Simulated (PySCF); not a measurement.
Species: Cu(PH3)(SeMe), CH6CuPSe (singlet state).
SMILES: `C[Se][Cu]<-[PH3]`

Computed with TDDFT CAM-B3LYP/def2-SVPD, vertical, gas phase, core orbitals frozen in the response in PySCF 2.14.0, density-fitted response routines. Geometry: PBE0-D3(BJ)/def2-SVP; no solvent, vibrations or thermal averaging. The CAM-B3LYP/def2-SVPD calculation is non-relativistic and has no spin–orbit coupling, an omission that weighs most on selenium.

```
state  E (eV)  λ (nm)  ν̃ (cm⁻¹)       f     main configurations (H = HOMO, L = LUMO)
   S1    3.48   356.7      28030  0.0001                                    H→L (92%)
   S2    4.09   303.5      32950   0.068                     H→L+1 (77%), H→L+2 (12%)
   S3    4.09   303.3      32970   0.035                     H→L+2 (74%), H→L+1 (13%)
   S4    4.53   273.4      36570   0.020                                  H-1→L (88%)
   S5    4.78   259.3      38570   0.023                                H-1→L+1 (89%)
   S6    5.03   246.7      40540  0.0005         H→L+3 (56%), H→L+4 (16%), H→L+6 (9%)
   S7    5.20   238.3      41960   0.143                                H-1→L+2 (77%)
   S8    5.36   231.4      43210   0.040                     H→L+4 (62%), H→L+3 (24%)
   S9    5.52   224.7      44500   0.016        H-5→L (48%), H-2→L (20%), H-3→L (18%)
  S10    5.56   223.1      44820  0.0014                                  H-4→L (83%)
  S11    5.63   220.2      45410   0.046      H-2→L (37%), H-5→L (28%), H-4→L+1 (15%)
  S12    5.79   214.0      46730  0.0040  H-2→L+1 (59%), H-5→L+1 (20%), H-7→L+1 (13%)
  S13    5.84   212.4      47080   0.058      H→L+5 (37%), H-3→L (23%), H-6→L+1 (10%)
  S14    5.88   210.9      47420   0.024                                H-4→L+1 (72%)
  S15    5.89   210.7      47470   0.017                 H-5→L+1 (57%), H-2→L+1 (14%)
```

Triplets, Tamm–Dancoff:

```
state  E (eV)  λ (nm)  main configurations (H = HOMO, L = LUMO)
   T1    3.36   369.1                                 H→L (86%)
   T2    3.64   340.6                               H→L+1 (91%)
   T3    3.90   318.0                               H→L+2 (78%)
   T4    4.13   300.4                               H-1→L (84%)
```

The lowest singlet lies at 3.48 eV (357 nm, ultraviolet) and is dark (f under 0.0005); its leading configuration is HOMO→LUMO (92%). The strongest level in the table is S7 at 5.20 eV (238 nm, f = 0.143). S2/S3 and S14/S15 lie within about 0.01 eV of each other in each set. For S1 the Löwdin share of copper is 9% in HOMO and 35% in LUMO; for S7 the Löwdin share of copper is 19% in HOMO-1 and 42% in LUMO+2. The oscillator strengths of these states sum to 0.495; summed over the whole spectrum of an exact calculation they would give the number of electrons, 90 (Thomas–Reiche–Kuhn). The listed states span 2.41 eV, and the widest gap between neighbours is 0.61 eV (S1 to S2). Of the 15 states listed, 11 reach f = 0.01 and 2 stay under 0.0005. No computed singlet lies in the visible range (380 to 750 nm); the lowest, at 357 nm, stands 0.21 eV above its violet end (3.26 eV). All these states lie below the vertical ionisation energy of 7.14 eV (ΔSCF). Orbitals of the list HOMO-3 to LUMO+2 that lie within 0.01 eV of each other are written together with a slash and their weights summed (≥ marks a lower bound); for degenerate orbitals outside that list single weights are arbitrary. The window holds the lowest 15 singlets.

Time: 2.1 min of wall time (grids of density and orbitals included); peak memory 0.88 GiB. Hardware: an Arm Neoverse V1 with one thread, shared host with 32 logical CPUs at a one-minute load of 25.
